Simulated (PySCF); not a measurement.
At⁺ (astatine, charge +1) across methods

[Xe] 4f14 5d10 6s2 6p4, high-spin 3P determinant. Calculation: PySCF 2.14, in aug-cc-pVTZ-PP with one added diffuse shell each of d, f type with ECP60MDF (6s5p5d3f, 67 functions); scalar relativity through the core potential.

```tsv
method	E (hartree)	mean ε 6s β (eV)	mean ε 6p α (eV)	mean ε 6p β (eV)	Σ⟨r²⟩ (bohr²)	⟨S²⟩
r2SCAN	-262.2217	-27.155	-15.559	-13.994	57.24	2.005
M06-2X	-261.9997	-29.655	-17.759	-16.034	56.89	2.006
PBE0	-262.1124	-28.383	-16.377	-14.873	57.30	2.003
PBE	-262.1232	-26.985	-15.108	-13.742	57.42	2.002
r2SCAN0	-262.1714	-28.526	-16.693	-15.052	57.22	2.005
UHF	-261.03032	-31.279	-19.340	-17.288	57.81	2.009
LDA	-261.7764	-27.448	-15.225	-13.942	57.42	2.001
BHandHLYP	-262.0084	-29.703	-17.372	-15.892	57.48	2.003
```

**Question.** Estimate the same row for TPSSh.

**Answer.** E (hartree) = -262.0278; mean ε 6s β (eV) = -27.525; mean ε 6p α (eV) = -15.691; mean ε 6p β (eV) = -14.259; Σ⟨r²⟩ (bohr²) = 57.35; ⟨S²⟩ = 2.003.

Energies and moments cover only the electrons outside the core potential. Spin-orbit coupling is strong in this species (close to jj coupling), so the high-spin LS determinant is a model state, not a physical level.
